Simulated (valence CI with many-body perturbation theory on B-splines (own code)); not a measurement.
# Cn⁷²⁺: calculated level list

Level of theory: valence CI with perturbative core correlation (CI+MBPT): four valence electrons over a frozen Dirac-Fock core [Kr], a basis of 7 s, 7 p, 8 d, 6 f, 4 g, 1 h functions for each j, with the one-electron correlation potential Σ1 (screened to all orders), the two-electron term Σ2, the three-electron term Σ3, Breit, model QED; selected single and double excitations, second order for the rest, scaled by the run's own slope (own B-spline code, finite nucleus).

The last digits are not significant, and no measured levels were compared; by estimate large intervals hold to a few tenths of a per cent, small ones and those within an open d or f shell to about a per cent. Excitations out of the core, of the other parity, are not computed and may begin above about 253 eV (a cautious bound); beyond it only levels of the ground parity were kept, without lifetimes. The start configuration was taken from a lighter ion of the sequence.

Levels 1 to 31 of 31, with energies above the lowest level, (4d3/2^4) J=0. "Leading %" is the weight of the configuration and term that name the level; weights of strongly mixed levels are sums over their largest components and can fall short. In the jj column 3d3/2^4 stands for four electrons in 3d with j = 3/2. Lifetimes count E1, E2, E3, M1 and M2 decay at the calculated energies, and are blank where another channel may lead or the interval is too uncertain; long ones can be off by a factor of two.

```csv
No.,Configuration,Term,J,E (eV),Leading %,Lifetime,g,Second component,Leading jj
1,4d⁴,³P,0,0.00,62,,,21 % 4d⁴ ⁵D,4d3/2^4 (100 %)
2,4d⁴,⁵D,1,152.02,51,24.4 ns,1.489,49 % 4d⁴ ³P,4d3/2^3 4d5/2 (100 %)
3,4d⁴,¹G,4,160.71,28,,1.042,27 % 4d⁴ ³F,4d3/2^3 4d5/2 (100 %)
4,4d⁴,¹D,2,163.68,22,8.82 μs,1.159,21 % 4d⁴ ³D,4d3/2^3 4d5/2 (99 %)
5,4d⁴,³F,3,165.57,33,,1.079,20 % 4d⁴ ³G,4d3/2^3 4d5/2 (100 %)
6,4d⁴,⁵D,2,309.57,63,,1.360,16 % 4d⁴ ³P,4d3/2^2 4d5/2^2 (100 %)
7,4d⁴,⁵D,0,310.32,68,,,26 % 4d⁴ ¹S,4d3/2^2 4d5/2^2 (100 %)
8,4d⁴,³H,4,312.71,41,,1.123,30 % 4d⁴ ⁵D,4d3/2^2 4d5/2^2 (100 %)
9,4d⁴,⁵D,3,313.90,46,,1.195,24 % 4d⁴ ³G,4d3/2^2 4d5/2^2 (99 %)
10,4d⁴,³H,5,316.37,65,,1.079,35 % 4d⁴ ³G,4d3/2^2 4d5/2^2 (100 %)
11,4d⁴,¹I,6,318.77,58,,1.057,42 % 4d⁴ ³H,4d3/2^2 4d5/2^2 (100 %)
12,4d⁴,³D,1,320.49,48,,1.005,36 % 4d⁴ ³P,4d3/2^2 4d5/2^2 (100 %)
13,4d⁴,³F,3,321.62,45,,1.025,26 % 4d⁴ ³G,4d3/2^2 4d5/2^2 (100 %)
14,4d⁴,³G,4,322.97,48,,1.029,43 % 4d⁴ ¹G,4d3/2^2 4d5/2^2 (100 %)
15,4d⁴,³F,2,324.09,35,,1.056,29 % 4d⁴ ³P,4d3/2^2 4d5/2^2 (100 %)
16,4d⁴,³F,2,332.82,57,,0.942,26 % 4d⁴ ³P,4d3/2^2 4d5/2^2 (100 %)
17,4d⁴,³F,4,336.32,64,,1.161,32 % 4d⁴ ¹G,4d3/2^2 4d5/2^2 (100 %)
18,4d⁴,¹D,2,346.12,57,,1.065,20 % 4d⁴ ³P,4d3/2^2 4d5/2^2 (99 %)
19,4d⁴,¹S,0,358.82,64,,,36 % 4d⁴ ³P,4d3/2^2 4d5/2^2 (99 %)
20,4d⁴,⁵D,4,470.94,45,,1.182,23 % 4d⁴ ³H,4d3/2 4d5/2^3 (100 %)
21,4d⁴,⁵D,3,471.48,41,,1.246,37 % 4d⁴ ³F,4d3/2 4d5/2^3 (100 %)
22,4d⁴,³D,1,475.07,39,,1.100,31 % 4d⁴ ³P,4d3/2 4d5/2^3 (100 %)
23,4d⁴,³G,5,476.67,65,,1.129,35 % 4d⁴ ³H,4d3/2 4d5/2^3 (100 %)
24,4d⁴,³H,6,477.09,58,,1.084,42 % 4d⁴ ¹I,4d3/2 4d5/2^3 (100 %)
25,4d⁴,³F,2,482.02,45,,1.040,34 % 4d⁴ ³P,4d3/2 4d5/2^3 (100 %)
26,4d⁴,³D,3,483.37,37,,1.078,26 % 4d⁴ ¹F,4d3/2 4d5/2^3 (100 %)
27,4d⁴,¹S,0,488.20,59,,,36 % 4d⁴ ³P,4d3/2 4d5/2^3 (99 %)
28,4d⁴,³P,1,493.55,83,,1.357,13 % 4d⁴ ³D,4d3/2 4d5/2^3 (100 %)
29,4d⁴,³F,3,493.89,61,,1.051,35 % 4d⁴ ¹F,4d3/2 4d5/2^3 (100 %)
30,4d⁴,¹G,4,494.00,58,,1.048,25 % 4d⁴ ³F,4d3/2 4d5/2^3 (100 %)
31,4d⁴,¹D,2,495.87,46,,1.113,27 % 4d⁴ ³P,4d3/2 4d5/2^3 (99 %)
```

The ionisation energy to 4d³ ²D3/2 of the next ion comes out as 5589.8 eV. All 31 levels together are meant to be complete up to 252.86 eV.

The run behind this took 40 s (wall time) on one thread of Intel Xeon at 2.3 GHz. The host was shared, so the time is rough.
